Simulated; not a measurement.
Species: Kr XXIX. Configuration: [He] 2s2 2p3.5 3s0.5 (fractional occupations, a model configuration).

Method: scalar-relativistic Kohn-Sham, PBE, spin-polarised, spherical densities, point nucleus; open shells are filled with parallel spins first; computed with a radial shooting solver on a logarithmic mesh with Libxc functionals.

Energy parts (hartree):
part                       energy
total                 -2071.83210
kinetic                2131.67687
electron-nucleus      -4383.73144
Hartree                 227.82157
exchange-correlation    -47.59910

Orbitals (lengths in bohr, moments of r in powers of bohr; <r^-3> diverges for s and p1/2):
orbital  occ.  eigenvalue (hartree)  <r^-3>      <r>  <1/r>
1s up       1             -584.9373       -  0.04141  36.81
1s down     1             -584.2442       -  0.04136  36.84
2s up       1             -124.8849       -   0.1755  8.571
2s down     1             -123.7075       -   0.1761  8.527
2p up       3             -118.5857    1663   0.1513  8.359
2p down   0.5             -117.1865    1652   0.1521  8.328
3s up     0.5             -51.15459       -   0.4185  3.555
3s down     0             -50.61127       -   0.4190  3.552

The highest occupied level is 3s up at -1392.0 eV. Spin moment in Bohr magnetons: 3. The density falls to 0.001 e/bohr^3 at r = 0.94 bohr. Summed over all electrons, <r^2> = 0.2738 bohr^2, which gives a Langevin (diamagnetic) susceptibility term of -0.217 x 10^-6 cm^3/mol.

Run time: the run behind this took 0.13 s (wall time) on one thread (processor not recorded).
